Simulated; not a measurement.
Ideal-gas functions of AlBH$_{4}$OSe (`[OH][AlH][BH][SeH]`) at 298.15 K and 1 bar, from a frequency run at PBE0-D4/def2-TZVP.

Molar mass 136.78 g/mol, point group Cs (symmetry number 1), electronic degeneracy 1, moments of inertia 58.121, 343.646, 401.767 u Å². Harmonic wavenumbers (cm⁻¹, unscaled): 71, 83, 256, 335, 413, 494, 501, 587, 700, 710, 771, 813, 850, 995, 1901, 2404, 2631, 3954.

Use S(trans) = R[1.5 ln M + 2.5 ln T − 1.1517]; rotational temperatures θ = 24.2544 K / I; S(rot) = R[ln(√π/σ · √(T³/θAθBθC)) + 1.5]; for each mode x = 1.438777 ν̃/T, S = R[x/(eˣ − 1) − ln(1 − e⁻ˣ)] and H = RT x/(eˣ − 1); 1 cm⁻¹ = 0.0119627 kJ/mol; R = 8.31446 J/(mol·K).

Task: By hand: the entropy, in J/(mol·K).

Result: Translation 170.2. Rotation: θ = 0.4173, 0.0706, 0.0604 K, giving 114.6. Vibration, mode by mode: 17.26, 15.98, 7.07, 5.17, 3.83, 2.82, 2.74, 1.98, 1.28, 1.23, 0.97, 0.82, 0.71, 0.40, 0.01, 0.00, 0.00, 0.00, in all 62.3. Electronic 0.0. Sum 347.1 J/(mol·K).

Task: By hand: H − E and G − E in kJ/mol, counted from the electronic energy.

Result: Zero-point energy ½ × 18469 × 0.0119627 = 110.5; thermal vibration 10.0; translation, rotation and pV give 4 RT = 9.9. H − E = 130.4 kJ/mol, and G − E = 130.4 − 298.15 × 347.1/1000 = 26.9 kJ/mol.

Vibration gives 18 % of the entropy, 33.2 J/(mol·K) of it from the modes under 150 cm⁻¹: soft modes count most, and the harmonic formula is weakest for them. The sum counts one conformer and one mirror image; others add a mixing term.

Wall-clock times of runs on this molecule (8 atoms): PBE0-D4/def2-TZVP relaxation, 29 s; PBE0-D4/def2-TZVP vibrational analysis, 1.9 min. They ran on 2 threads of AMD EPYC 9B14. The hosts were shared, so the times are rough. The program was a development build.
